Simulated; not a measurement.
The numbers below are computed, except where a source is named.
Species: Br III. Configuration: [Ar] 3d10 4s2 4p3.

Level of theory: Dirac Kohn-Sham, PBE, spin-unpolarised, spherical densities, point nucleus; open shells are shared between the two j in proportion to 2j + 1; speed of light set to 411.108 atomic units (3 times the physical value, a model run) (a radial shooting solver on a logarithmic mesh with Libxc functionals).

Energy parts (eV):
part                       energy
total                  -70097.100
kinetic                 70250.882
electron-nucleus      -167011.949
Hartree                 29121.587
exchange-correlation    -2457.621

Orbitals (lengths in bohr, moments of r in powers of bohr; <r^-3> diverges for s and p1/2; r(max) is where P^2 peaks):
| orbital | occ. | eigenvalue (eV) | r(max) | <r^-3> |
|---|---|---|---|---|
| 1s1/2 | 2 | -13136.69 | 0.02875 | - |
| 2s1/2 | 2 | -1711.274 | 0.1626 | - |
| 2p1/2 | 2 | -1544.797 | 0.1287 | - |
| 2p3/2 | 4 | -1539.695 | 0.1290 | 1269 |
| 3s1/2 | 2 | -254.6035 | 0.4927 | - |
| 3p1/2 | 2 | -196.3971 | 0.4842 | - |
| 3p3/2 | 4 | -195.6671 | 0.4852 | 182.7 |
| 3d3/2 | 4 | -92.2441 | 0.4301 | 23.41 |
| 3d5/2 | 6 | -92.1222 | 0.4304 | 23.32 |
| 4s1/2 | 2 | -41.0571 | 1.413 | - |
| 4p1/2 | 1 | -28.2471 | 1.588 | - |
| 4p3/2 | 2 | -28.1775 | 1.591 | 17.50 |

The highest occupied level is 4p3/2 at -28.178 eV. The density falls to 0.001 e/bohr^3 at r = 3.56 bohr.

The run behind this took 0.14 s of wall time on one thread (processor not recorded).
